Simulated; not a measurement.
```xyz
8

C    -0.542   -0.097    1.258
Se    1.067   -0.588    0.270
B     0.625    0.111   -1.445
Cl    1.756   -0.057   -2.764
H    -0.260    0.554    2.082
H    -1.226    0.419    0.588
H    -1.005   -1.003    1.642
H    -0.415    0.661   -1.631
```

Charge 0, multiplicity 1.

List the CAM-B3LYP/def2-TZVPP orbital energies in eV. (Best estimate.)

Computed: Occupied: -12353.02, -2764.51, -1582.20, -1420.42, -1420.37, -1420.36, -279.73, -259.30, -214.80, -198.35, -198.23, -198.19, -187.38, -158.92, -158.77, -158.71, -59.71, -59.68, -59.62, -59.51, -59.50, -25.17, -23.22, -19.90, -15.59, -13.90, -13.81, -13.07, -11.89, -11.42, -10.66, -9.63, -8.54. Lowest empty: -0.12, 1.16, 2.07, 2.88, 3.11, 3.26, 3.71, 4.15.
